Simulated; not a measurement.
Reactions of `CO[B](C)[AlH2]`.

Calculated with an electronic-structure code (gas phase, PBE0-D4/def2-TZVP geometries, no zero-point term in ΔE). CBS: MP2 limit from def2 TZ/QZ plus the TZ coupled-cluster correction, frozen cores. This one scheme is used for every species. Double bonds are as drawn, so ΔE can hold a change between cis and trans. For Br, Ge outer-core shells are correlated without core-valence functions, which leaves a few kJ/mol of doubt a bond. Scalar relativity is left out up to krypton. One conformer a species, not always the lowest.

Problem. Order these by ΔE at CCSD(T)/CBS, lowest first. (Estimate.)
A. `CO[B](C)[AlH2]` + `C/C=C/N` → `C/C=C\[NH][AlH2]` + `CBOC`
B. `CO[B](C)[AlH2]` + HBr → `COB(C)Br` + `[AlH3]`
C. `CO[B](C)[AlH2]` + `C[SiH3]` → `C[SiH2][B](C)[AlH2]` + CH₃OH
D. `CO[B](C)[AlH2]` + GeH₄ → `C[B]([AlH2])[GeH3]` + CH₃OH
E. `CO[B](C)[AlH2]` + `BBO` → `BB[O][AlH2]` + `CBOC`
F. `CO[B](C)[AlH2]` + NH₃ → `COB(C)N` + `[AlH3]`
G. `CO[B](C)[AlH2]` + `O[SiH](O)[SiH3]` → `O[SiH]([SiH3])[O][AlH2]` + `CBOC`
H. `CO[B](C)[AlH2]` + SiH₄ → `CO[B]([AlH2])[SiH3]` + CH₄

Solution. G (-50.5 kcal/mol), E (-44.6 kcal/mol), A (-36.9 kcal/mol), F (-34.4 kcal/mol), B (-32.1 kcal/mol), H (+4.0 kcal/mol), D (+32.9 kcal/mol), C (+37.0 kcal/mol).

Largest T1 diagnostic: 0.015, for `CO[B]([AlH2])[SiH3]`.

Wall times of runs on species here: PBE0-D4/def2-TZVP vibrational analysis (15 runs), 1.7 s to 5.1 min each. They ran on 2 to 4 threads of various AMD EPYC and Arm Neoverse processors (where recorded), plus one NVIDIA H100 GPU for one of the runs. Some shared hosts and GPUs; development build.
